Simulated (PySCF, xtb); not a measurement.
C₂H₇ClGe, SMILES [CH2](C)[GeH2][Cl]. The values are those of a single conformer.

Harmonic wavenumbers (cm⁻¹) from GFN2-xTB (xtb) at its own minimum, in rising order: 54, 122, 207, 247, 372, 419, 541, 605, 657, 737, 820, 964, 1005, 1065, 1228, 1251, 1414, 1456, 1497, 1500, 1852, 1915, 2955, 2974, 3011, 3014, 3022.

**Question.** What does PBE0-D3(BJ)/def2-SVP in PySCF give at its own minimum? (The exact figures need the calculation; the answer reports its results.)

**Answer.** 71, 134, 222, 267, 416, 481, 590, 644, 701, 784, 872, 973, 988, 1071, 1244, 1251, 1394, 1430, 1472, 1476, 2159, 2167, 3053, 3066, 3126, 3144, 3155. Paired by order, the mean absolute difference is 62 cm⁻¹ and the zero-point energies are 49.9 and 52.0 kcal/mol.
